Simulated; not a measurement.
The astatine ion At18+, 67 electrons, occupied as [Kr] 4d10 4f14 5s2 5p5.

All-electron calculation, scalar-relativistic Kohn-Sham, PBEsol, spin-polarised, spherical densities, finite nucleus; open shells are filled with parallel spins first (spin-orbit coupling, left out, can overturn this in heavy ions); Fermi nuclear charge, rms radius 5.5391 fm. Program: a radial shooting solver on a logarithmic mesh with Libxc functionals.

Energy parts (Ry):
total: -45483.7790
kinetic: 51951.9140
electron-nucleus: -112014.6282
Hartree: 15359.6524
exchange-correlation: -780.7172

Orbitals (lengths in bohr, moments of r in powers of bohr; <r^-3> diverges for s and p1/2):
orbital  occ.  eigenvalue (Ry)  <r^-3>
1s up       1        -7072.386       -
1s down     1        -7072.369       -
2s up       1        -1306.247       -
2s down     1        -1306.237       -
2p up       3        -1116.005   34170
2p down     3        -1115.991   34170
3s up       1        -340.2511       -
3s down     1        -340.2399       -
3p up       3        -286.2354    8046
3p down     3        -286.2228    8046
3d up       5        -233.5883   954.5
3d down     5        -233.5761   954.5
4s up       1        -101.4661       -
4s down     1        -101.4465       -
4p up       3        -83.69844    2038
4p down     3        -83.67735    2038
4d up       5        -63.89887   217.2
4d down     5        -63.87422   217.3
4f up       7        -42.21586   46.59
4f down     7        -42.18632   46.66
5s up       1        -39.92934       -
5s down     1        -39.80618       -
5p up       3        -34.15502   521.6
5p down     2        -34.02469   522.3
5d up       0        -27.31303   51.91
5d down     0        -27.18652   51.80
6s up       0        -21.32198       -
6s down     0        -21.26269       -

The highest occupied level is 5p down at -462.93 eV. The electron density at the nucleus is 3.802e+06 e/bohr^3 (large components only). For comparison, the ionisation energy in NIST's Atomic Spectra Database is 481 eV (theoretical). In exact Kohn-Sham theory the highest level is minus the ionisation energy, but local and semilocal functionals leave it too shallow, through self-interaction and a potential that decays too fast; potentials with the right tail come closer. The spin density at the nucleus is -13.47 e/bohr^3 (1s -5.32, 2s 1.42, 3s 1.72, 4s 0.64, 5s -11.93). The density falls to 0.001 e/bohr^3 at r = 1.80 bohr. Spin moment in Bohr magnetons: 1.

Timing: the run behind this took 0.33 s on one thread (processor not recorded).
